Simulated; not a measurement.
`CO[Si](C)(O)Cl` + H₂S → `C[Si](O)(S)Cl` + CH₃OH  (ligand exchange at the Si–O bond)

Program: an electronic-structure code. Geometries: PBE0-D4/def2-TZVP. ΔE: electronic, gas phase. CCSD(T)/CBS is the MP2 limit (def2-TZVPP, def2-QZVPP) plus CCSD(T) − MP2 in def2-TZVPP, frozen cores. This one scheme is used for every species. Functionals use def2-TZVPP. B3LYP here is the variant with VWN-RPA as its local correlation; programs differ in this. Each species was taken in one conformer, which may not be the lowest.

| level | ΔE (eV) |
| --- | --- |
| B2PLYP | 0.56 |
| B3LYP | 0.55 |
| MP2/def2-TZVPP | 0.53 |
| MP2/def2-QZVPP | 0.51 |

What does CCSD(T)/CBS give? (Best estimate.)

The program gave: +0.53 eV. The listed levels differ from it by 0.03, 0.02, 0.00, -0.02 eV.

Largest T1 diagnostic among the species: 0.010.

In def2-TZVPP, CCSD(T) changes the Hartree–Fock value by −0.11 eV (the triples alone add −0.03 eV) and MP2 changes it by −0.16 eV. From PBE to PBE0 (25 % exact exchange), in def2-TZVPP and without D4, ΔE moves by +0.04 eV.

CCSD(T)/CBS has its own doubt, a few kJ/mol and more with outer-core shells, so smaller differences from it don't rank the levels.

Wall-clock times of runs on species here: CCSD(T)/def2-QZVPP single point (2 runs), 8 to 87 s each. They ran on 2 threads (processor not recorded). Development build of the program.
